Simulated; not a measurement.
A CCSD(T) single point on C$_{2}$H$_{4}$BBr (`BrC1BC1`).

```yaml
crystal:
  periodic: [false, false, false]
  atoms:
    - {symbol: Br, position_ang: [-1.518669, 1.428508, -0.957057]}
    - {symbol: C, position_ang: [0.106707, 0.451513, -0.621846]}
    - {symbol: B, position_ang: [0.407210, 0.377004, 0.869726]}
    - {symbol: C, position_ang: [-0.039899, -0.874388, 0.123582]}
    - {symbol: H, position_ang: [0.793703, 0.526234, -1.453426]}
    - {symbol: H, position_ang: [0.650616, 0.960218, 1.868452]}
    - {symbol: H, position_ang: [0.711474, -1.607680, -0.164686]}
    - {symbol: H, position_ang: [-1.019142, -1.318510, 0.279456]}
basis:
  gaussian: {orbitals: def2-TZVPP}
correlation: {method: ccsd_t}
output: {orbitals: {seedname: orbitals}}
```

```sh
$ dft run in.yaml --threads 2 --pin off --events-out ev --progress --plain --max-ram 4352MiB
```

Output of the program, abridged:

```
Functional definition: HF
1201 factors; integrals over basis functions are off by at most 9.4e-4 eV
mean field evaluation 1: about -72791.3377 eV, gradient 3.0e1 eV
mean field evaluation 2: about -72791.5213 eV, gradient 3.0e1 eV
mean field evaluation 4: about -72794.0574 eV, gradient 3.7e0 eV
mean field evaluation 8: about -72794.1085 eV, gradient 2.6e-1 eV
mean field -72794.10893316 eV, -2675.1341616745 hartree, gradient 2.7e-6 eV, S^2 0.000000; 0 other end points of the search recorded, 0 dependent functions left out
12 core orbitals not correlated: weight in the atoms' cores, before any rotation towards them, 1.000 or more for the frozen orbitals, at most 0.000 for the correlated occupied ones
reference -72794.10893316 eV, -2675.1341616745 hartree; 16, 16 occupied and 169, 169 virtual orbitals, 1201 factors
second order -19.12415772 eV of doubles, -0.00000000 eV of singles
cycle   1  -19.38654751 eV  change   -2.6e-1 eV  update   8.8e-2
cycle   2  -19.86109803 eV  change   -4.7e-1 eV  update   2.5e-2
cycle   3  -19.93255942 eV  change   -7.1e-2 eV  update   1.2e-2
cycle   4  -19.92330131 eV  change    9.3e-3 eV  update   3.3e-3
cycle   5  -19.92336298 eV  change   -6.2e-5 eV  update   1.9e-3
cycle   6  -19.92374253 eV  change   -3.8e-4 eV  update   8.2e-4
cycle   7  -19.92334219 eV  change    4.0e-4 eV  update   4.3e-4
cycle   8  -19.92338351 eV  change   -4.1e-5 eV  update   1.8e-4
cycle   9  -19.92345838 eV  change   -7.5e-5 eV  update   6.5e-5
cycle  10  -19.92342309 eV  change    3.5e-5 eV  update   2.8e-5
perturbative correction -0.81324031 eV, -0.0298860300 hartree
Total energy: -72814.84559656 eV, -2675.8962199984 hartree
```

Run time 110 s (2 threads of an Arm Neoverse V2 on a shared host); peak host memory 2.4 GiB.

Correlation energy per correlated electron: -0.648 eV. T1 diagnostic: 0.0095.
